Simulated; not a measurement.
A set of 12 reactions (group exchange), with CCSD(T)/CBS values in kJ/mol:

| reaction | ΔE |
| --- | --- |
| `[OH][Mo](=[S])(=[S])[Cl]` + CH₄ → `[CH3][Mo](=[S])(=[S])[Cl]` + H₂O | 90.9 |
| `C=C(F)N[SiH3]` + `C[SiH](O)O[SiH3]` → `O[SiH]([SiH3])O[SiH3]` + `C=C(F)NC` | 146.3 |
| `ClB[TeH]` + `[CH3][AlH][CH3]` → `[CH3][AlH][CH2][TeH]` + `BCl` | 67.3 |
| `C#CC([SiH3])[SiH3]` + `[SiH3][NH][GeH3]` → `[SiH3][SiH2][NH][GeH3]` + `C#CC[SiH3]` | 7.1 |
| `N[SiH](F)[SeH]` + `[OH][GaH2]` → `[OH][GaH][SeH]` + `N[SiH2]F` | -48.1 |
| `O[BH][SbH2]` + `CCS` → `C[CH](S)[SbH2]` + `BO` | 28.5 |
| `COC(=S)[TeH]` + CH₃SH → `SC[TeH]` + `COC=S` | 12.6 |
| `N[SiH2]C(Cl)Cl` + CH₄ → `CC(Cl)[SiH2]N` + HCl | -26.1 |
| `CC1=NCO1` + `COCOC=O` → `COCOC(C)=O` + `C1=NCO1` | 6.0 |
| `CC(C)[O][GeH2][F]` + `C[C](=O)[InH2]` → `[F][GeH2][InH2]` + `CC(=O)OC(C)C` | -64.5 |
| `BS[SiH2][SiH2][SiH3]` + GeH₄ → `[SiH3][SiH2][SiH2][GeH3]` + `BS` | 28.7 |
| `O[SiH2][SiH2]CF` + SiH₄ → `O[SiH2][SiH3]` + `FC[SiH3]` | -0.5 |

Calculated with an electronic-structure code (gas phase, PBE0-D4/def2-TZVP geometries, no zero-point term in ΔE). CCSD(T)/CBS is the MP2 limit (def2-TZVPP, def2-QZVPP) plus CCSD(T) − MP2 in def2-TZVPP, frozen cores. This one scheme is used for every species. Functionals use def2-TZVPP. B3LYP here is the variant with VWN-RPA as its local correlation; programs differ in this. def2 core potentials past Kr. For Ga, Ge, In, Mo, Sb, Se, Te outer-core shells are correlated without core-valence functions, which leaves a few kJ/mol of doubt a bond. Scalar relativity is left out up to krypton. Each species was taken in one conformer, which may not be the lowest. Close contacts that the SMILES don't draw, and that count in the energies: Te···Al 2.86 Å in `[CH3][AlH][CH2][TeH]`.

(1) Give the mean, mean absolute and largest difference (level minus CCSD(T)/CBS, kJ/mol) for: r2SCAN-D4, PBE0-D4, B3LYP-D4, ωB97X-V, PBE, PBE0, B3LYP, SCS-MP2/def2-TZVPP, CCSD/def2-TZVPP, CCSD(T)/def2-TZVPP, HF/def2-QZVPP, SCS-MP2/def2-QZVPP, HF/CBS(def2), CCSD/CBS(def2). (Best estimate.)

The largest T1 diagnostic in the set is 0.025, for `[CH3][Mo](=[S])(=[S])[Cl]` (customary mark 0.02).

CCSD(T)/CBS is a level of theory with its own doubt, and the functionals carry their triple-zeta basis error, so these figures describe this set and don't rank the functionals.

Results:

(1) The calculation gave: 
```json
{"level": "r2SCAN-D4", "mean": "3.2", "mean absolute": "7.3", "largest": "23.0"}
{"level": "PBE0-D4", "mean": "-0.7", "mean absolute": "7.6", "largest": "-19.4"}
{"level": "B3LYP-D4", "mean": "1.9", "mean absolute": "5.0", "largest": "17.8"}
{"level": "ωB97X-V", "mean": "0.7", "mean absolute": "4.9", "largest": "15.1"}
{"level": "PBE", "mean": "0.7", "mean absolute": "11.8", "largest": "-24.8"}
{"level": "PBE0", "mean": "-0.6", "mean absolute": "9.1", "largest": "-20.8"}
{"level": "B3LYP", "mean": "1.8", "mean absolute": "8.5", "largest": "22.4"}
{"level": "SCS-MP2/def2-TZVPP", "mean": "2.2", "mean absolute": "3.9", "largest": "8.3"}
{"level": "CCSD/def2-TZVPP", "mean": "-0.9", "mean absolute": "2.9", "largest": "-8.1"}
{"level": "CCSD(T)/def2-TZVPP", "mean": "0.0", "mean absolute": "2.0", "largest": "-3.2"}
{"level": "HF/def2-QZVPP", "mean": "0.0", "mean absolute": "7.9", "largest": "-20.5"}
{"level": "SCS-MP2/def2-QZVPP", "mean": "2.4", "mean absolute": "3.8", "largest": "8.6"}
{"level": "HF/CBS(def2)", "mean": "0.1", "mean absolute": "7.9", "largest": "-20.5"}
{"level": "CCSD/CBS(def2)", "mean": "-0.9", "mean absolute": "2.2", "largest": "-5.3"}
```

Wall-clock times of runs on species here (2 to 17 atoms): PBE0-D4/def2-TZVPP single point (47 runs), 0.2 to 14 s each on 2 to 8 threads, plus one NVIDIA H100 GPU for 3 of the runs; B3LYP-D4/def2-TZVPP single point (47 runs), 0.25 to 25 s each on 2 to 8 threads, plus one NVIDIA H100 GPU for 3 of the runs; wB97X-V/def2-TZVPP single point (47 runs), 0.5 to 35 s each on 2 to 8 threads, plus one NVIDIA H100 GPU for 3 of the runs; MP2/def2-QZVPP single point (37 runs), 5.5 to 45 s each on 2 to 8 threads, plus one NVIDIA H100 GPU for 5 of the runs; PBE0-D4/def2-TZVP relaxation (47 runs), 0.65 s to 4.1 min each on 2 to 8 threads, plus one NVIDIA H100 GPU for 5 of the runs; PBE0-D4/def2-TZVP vibrational analysis (37 runs), 0.8 s to 5.1 min each on 2 to 8 threads, plus one NVIDIA H100 GPU for 2 of the runs. They ran on various AMD EPYC, Arm Neoverse and Intel Xeon processors (where recorded). Some hosts and some GPUs were shared with other jobs. The program was a development build.
